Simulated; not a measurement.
Rn8+, 78 electrons, occupied as [Xe] 4f14 5d10 (the NIST ground configuration). Calculated with a radial shooting solver on a logarithmic mesh with Libxc functionals: non-relativistic Kohn-Sham, LB94 model potential, spin-polarised, spherical densities, point nucleus; relativity is left out, which matters for an element this heavy.

Radial electron density D(r) = 4 pi r^2 rho(r):

| r (bohr) | D(r) (e/bohr) |
|---|---|
| 0.0008839 | 3.863 |
| 0.00116 | 6.347 |
| 0.001523 | 10.27 |
| 0.002015 | 16.53 |
| 0.002645 | 25.56 |
| 0.003472 | 38.22 |
| 0.004593 | 55.23 |
| 0.006029 | 74.54 |
| 0.007914 | 93.53 |
| 0.01047 | 107.6 |
| 0.01374 | 111.3 |
| 0.01804 | 106.3 |
| 0.02387 | 103.1 |
| 0.03133 | 115.8 |
| 0.04113 | 142.6 |
| 0.05441 | 158.0 |
| 0.07142 | 144.5 |
| 0.09375 | 132.9 |
| 0.124 | 147.8 |
| 0.1628 | 139.9 |
| 0.2154 | 99.55 |
| 0.2828 | 99.01 |
| 0.3712 | 103.2 |
| 0.4911 | 60.70 |
| 0.6446 | 32.07 |
| 0.8461 | 28.31 |
| 1.119 | 17.94 |
| 1.469 | 5.904 |
| 1.929 | 0.9129 |
| 2.552 | 0.04957 |
| 3.35 | 0.0008147 |

D(r) has 4 maxima, at r = 0.0132, 0.0544, 0.137, 0.337 bohr, and minima at 0.0226, 0.0915, 0.245 bohr, inside which lie 1.92, 11.51, 30.78 electrons.

Time and hardware: the calculation behind this took 1.7 s on one thread (processor not recorded).
